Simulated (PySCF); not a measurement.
The vertical singlet excitations below were computed for one of the candidates. The calculation used TDDFT CAM-B3LYP/def2-SVPD, vertical, gas phase, core orbitals frozen in the response in PySCF 2.14.0, density-fitted response routines. Geometries: GFN2-xTB, one conformer each.

```csv
state,λ (nm),f
S1,194.8,0.016
S2,179.8,0.017
S3,172.6,0.186
S4,170.4,0.255
S5,167.2,0.048
S6,162.2,0.0022
S7,159.9,0.042
S8,158.5,0.055
```

Orbital energies (eV): HOMO-3 -10.61, HOMO-2 -10.18, HOMO-1 -9.69, HOMO -9.08, LUMO 0.36, LUMO+1 1.12, LUMO+2 1.30.

Task: Which structure fits? All have the formula C3H9F2NSi2.
A. `C=C[Si@H](F)N[SiH2]CF`
B. `F[SiH](F)/C=C/CN[SiH3]`
C. `C=CC(F)(F)[SiH2][SiH2]N`

Result: A. Its S1, at 6.36 eV, is the highest among the candidates; the nearest of the others has S1 at 5.91 eV. S1 is HOMO→LUMO (74%), HOMO-3→LUMO (16%). Löwdin shares by element: HOMO nitrogen 50%, silicon 18%, hydrogen 7% or more (atoms not listed hold the other 25%); LUMO carbon 59% or more, silicon 12% or more, hydrogen 5% or more (atoms not listed hold the other 24%). At the same level the other candidates give, for their lowest levels:
- `C=CC(F)(F)[SiH2][SiH2]N`: 210 nm (f 0.032); 196 nm (f 0.288); 183 nm (f 0.052); 173 nm (f 0.022); 172 nm (f 0.010); T1 4.27 eV; HOMO -8.81, LUMO 0.14 eV
- `F[SiH](F)/C=C/CN[SiH3]`: 214 nm (f 0.003); 202 nm (f 0.003); 178 nm (f 0.249); 176 nm (f 0.072); 171 nm (f 0.051); T1 4.31 eV; HOMO -8.62, LUMO 0.24 eV

Shape of the structure used: `[CH2:1]=[CH:2][Si@H:3]([F:4])[NH:5][SiH2:6][CH2:7][F:8]`: C1–C2–Si3–F4 -19°, C2–Si3–N5–Si6 153°, Si3–N5–Si6–C7 164°, N5–Si6–C7–F8 47°.
Triplets come from the Tamm–Dancoff approximation.

Run times: 3 timed runs behind this (TDDFT CAM-B3LYP/def2-SVPD; inputs of 17 atoms) needed 2 to 2.9 min of wall time each, on one thread of Arm Neoverse N1 or Intel Xeon at 2.5 GHz. The hosts were shared with other jobs, which can slow a run.
